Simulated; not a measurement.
`CS[SiH](N)[SiH3]` + `CCN` → ethylmethylamine + `N[SiH]([SiH3])S`  (substitution at a C–S bond)

Isolated molecules relaxed with PBE0-D4/def2-TZVP; ΔE leaves out vibrations. CCSD(T)/CBS is the MP2 limit (def2-TZVPP, def2-QZVPP) plus CCSD(T) − MP2 in def2-TZVPP, frozen cores. Functionals use def2-TZVPP. B3LYP here is the variant with VWN-RPA as its local correlation; programs differ in this. Each species was taken in one conformer, which may not be the lowest.

```
             level  ΔE (kcal/mol)
          B3LYP-D4            4.1
               PBE            3.9
             B3LYP            2.9
SCS-MP2/def2-QZVPP            4.0
```

Question: What does CCSD(T)/CBS give? (An estimate is asked.)

Answer: The calculation gave: +4.2 kcal/mol. The listed levels differ from it by -0.1, -0.3, -1.3, -0.2 kcal/mol.

Largest T1 diagnostic among the species: 0.012.

The D4 term adds +1.1 kcal/mol with B3LYP and +0.7 kcal/mol with PBE0; it sums over pairs of atoms, weighted by their polarisabilities, and B3LYP, whose exchange is more repulsive, gets the larger term. In def2-TZVPP, CCSD(T) changes the Hartree–Fock value by +1.8 kcal/mol (the triples alone add +0.5 kcal/mol) and MP2 changes it by +2.5 kcal/mol.

CCSD(T)/CBS has its own doubt, a few kJ/mol and more with outer-core shells, so smaller differences from it don't rank the levels.

Wall times of runs on species here (10 to 14 atoms): PBE0-D4/def2-TZVPP single point (4 runs), 1.2 to 3.6 s each on 2 to 4 threads, plus one NVIDIA H100 GPU for one of the runs; PBE0-D4/def2-TZVP vibrational analysis (3 runs), 47 s to 2 min each on 2 to 4 threads. They ran on AMD EPYC 7R13 or Intel Xeon Platinum 8375C (where recorded). Some hosts and some GPUs were shared with other jobs. The program was a development build.
